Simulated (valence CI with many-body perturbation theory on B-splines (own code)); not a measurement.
**Pa²⁺: E2, M1 decay**

Method: relativistic CI+MBPT: three valence electrons over a frozen Dirac-Fock core [Rn], a basis of 8 s, 8 p, 9 d, 9 f, 6 g, 3 h, 2 i functions for each j, with the one-electron correlation potential Σ1, the two-electron term Σ2, the three-electron term Σ3, Breit, model QED; the open f shell's mean field enters the energy denominators; selected CI, second order for the rest, scaled by the run's own slope (own B-spline code, finite nucleus).

With an open or low-lying f shell, different configurations can be misplaced against each other by up to about 5,000 cm⁻¹. No measured levels were compared; by estimate terms of the open shell hold to a few per cent of their energy, and close levels can change places; configurations with another count of f electrons can be misplaced by thousands of cm⁻¹. Core correlation moves these levels by up to 26000 cm⁻¹, and in measured spectra 5 to 20 % of such shifts remained as error; rates that hang on mixing are uncertain with them.

Lines 1 to 26 of 26 in falling wavelength, among levels below 14127 cm⁻¹, chosen from the decays that carry over 1 % of a level's rate. Wavelengths and rates use the calculated energies, so an error of 2000 cm⁻¹ moves a line at 5917 nm by 120 % and its rate by three times that or more. Electric multipoles are in the length gauge, E1 and E2 with the static RPA response of the core. S is in atomic units (e²a₀⁴ for E2 and M2, e²a₀⁶ for E3), for M1 in squared Bohr magnetons. Weak lines are less certain than strong ones. Lines between different terms over intervals too small for the method are left out, as are lines whose strength nearly cancels. Where a level lies close to another of its J and parity, the split of strength between their lines is uncertain. Intervals below about 2000 cm⁻¹, as at the head of this list, are uncertain by tens of per cent. The highest levels of a list are the least certain.

Names give the largest LS component (configuration and term), which can be under half, so a name can repeat, a term be missing and a line seem to break the LS rules; names also repeat where a configuration has a term twice. Letters in brackets count levels of one name in rising energy.

| λ vac (nm) | Upper | Lower | Type | A (s⁻¹) | S (a.u.) |
| --- | --- | --- | --- | --- | --- |
| 5917 | 5f²6d ⁴H_7/2 [a] | 5f²6d ⁴G_5/2 [a] | M1 | 5.69e-03 | 3.49e-01 |
| 5816 | 5f²6d ⁴H_7/2 [a] | 5f²6d ²H_9/2 [a] | M1 | 1.02e-03 | 5.96e-02 |
| 5421 | 5f²6d ⁴G_5/2 [b] | 5f²6d ⁴G_7/2 [a] | M1 | 5.40e-02 | 1.92e+00 |
| 3344 | 5f²6d ²H_11/2 | 5f²6d ²H_9/2 [a] | M1 | 1.45e-01 | 2.41e+00 |
| 3137 | 5f²6d ⁴I_15/2 | 5f²6d ⁴I_13/2 | M1 | 8.85e-01 | 1.62e+01 |
| 2778 | 5f²6d ⁴G_7/2 [a] | 5f²6d ⁴G_5/2 [a] | M1 | 9.10e-01 | 5.78e+00 |
| 2756 | 5f²6d ⁴G_7/2 [a] | 5f²6d ²H_9/2 [a] | M1 | 3.81e-02 | 2.37e-01 |
| 2664 | 5f²6d ⁴G_5/2 [b] | 5f²6d ⁴H_7/2 [a] | M1 | 4.56e-02 | 1.92e-01 |
| 2578 | 5f²7s ⁴H_11/2 | 5f²7s ⁴H_9/2 [a] | M1 | 1.42e+00 | 1.08e+01 |
| 2501 | 5f²7s ⁴H_13/2 | 5f²7s ⁴H_11/2 | M1 | 7.56e-01 | 6.14e+00 |
| 2345 | 5f²6d ⁴H_9/2 [a] | 5f²6d ⁴H_7/2 [a] | M1 | 1.48e+00 | 7.07e+00 |
| 2342 | 5f²6d ⁴K_17/2 | 5f²6d ⁴K_15/2 | M1 | 2.57e+00 | 2.20e+01 |
| 2262 | 5f²6d ⁴K_15/2 | 5f²6d ⁴K_13/2 | M1 | 3.88e+00 | 2.66e+01 |
| 2255 | 5f²6d ²H_11/2 | 5f²6d ⁴K_11/2 | M1 | 7.43e-01 | 3.79e+00 |
| 2229 | 5f²7s ⁴F_3/2 | 5f²6d ⁴H_7/2 [a] | E2 | 2.68e-03 | 5.27e+01 |
| 2167 | 5f²6d ⁴K_13/2 | 5f²6d ⁴K_11/2 | M1 | 3.24e+00 | 1.71e+01 |
| 2015 | 5f²7s ⁴H_11/2 | 5f²6d ²H_11/2 | M1 | 2.14e-01 | 7.80e-01 |
| 1936 | 5f²6d ²P_1/2 | 5f²6d ⁴G_5/2 [a] | E2 | 1.33e-03 | 6.47e+00 |
| 1911 | 5f²6d ²I_11/2 | 5f²6d ²H_11/2 | M1 | 1.36e+00 | 4.22e+00 |
| 1837 | 5f²6d ⁴G_5/2 [b] | 5f²6d ⁴G_5/2 [a] | M1 | 1.26e+00 | 1.74e+00 |
| 1801 | 5f²6d ²I_11/2 | 5f²6d ²H_9/2 [b] | M1 | 1.02e+00 | 2.66e+00 |
| 1709 | 5f²6d ²I_13/2 | 5f²6d ⁴K_13/2 | M1 | 3.52e-01 | 9.12e-01 |
| 1658 | 5f²6d ²I_13/2 | 5f²6d ²H_11/2 | M1 | 1.36e+00 | 3.21e+00 |
| 1619 | 5f²7s ⁴F_3/2 | 5f²6d ⁴G_5/2 [a] | M1 | 1.19e-01 | 7.48e-02 |
| 1619 | 5f²7s ⁴F_3/2 | 5f²6d ⁴G_5/2 [a] | E2 | 4.97e-03 | 1.98e+01 |
| 1341 | 5f²7s ⁴F_5/2 [a] | 5f²6d ⁴G_5/2 [a] | M1 | 3.74e-01 | 2.00e-01 |

The calculation behind this took 6.3 min of wall time on one thread of Intel Xeon at 2.3 GHz. The host was shared, so the time is rough.
